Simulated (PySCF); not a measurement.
Here is a job for PySCF.
```python
from pyscf import gto, scf, solvent

mol = gto.M(
    atom='''
Si    0.562075   -0.189384   -0.690142
O     1.180600   -1.008418    0.572141
C    -0.987410    0.774664   -0.214630
C    -1.580636    0.725020    0.968122
H     0.270557   -1.271422   -1.621105
H     1.545949    0.768875   -1.208775
H     1.375069   -0.578976    1.400430
H    -1.424131    1.409612   -0.975774
H    -1.200185    0.105682    1.766227
H    -2.472831    1.286847    1.202909
''',
    basis='6-31g*',
    charge=0,
    spin=0,
    verbose=4,
)

mf = scf.RHF(mol)
mf = mf.PCM()
mf.with_solvent.method = 'COSMO'
mf.with_solvent.eps = 7.4257
mf.kernel()
```

### Question
What does this run give for the number of basis functions, Mulliken (on the basis functions themselves) charges in atom order?

### Answer

```
Property                                                                                                                                                      Value
------------------------------------------------------------------  -----------------------------------------------------------------------------------------------
number of basis functions                                                                                                                                        72
Mulliken (on the basis functions themselves) charges in atom order  Si1 1.03, O2 -0.92, C3 -0.46, C4 -0.38, H5 -0.17, H6 -0.19, H7 0.50, H8 0.20, H9 0.19, H10 0.20
```
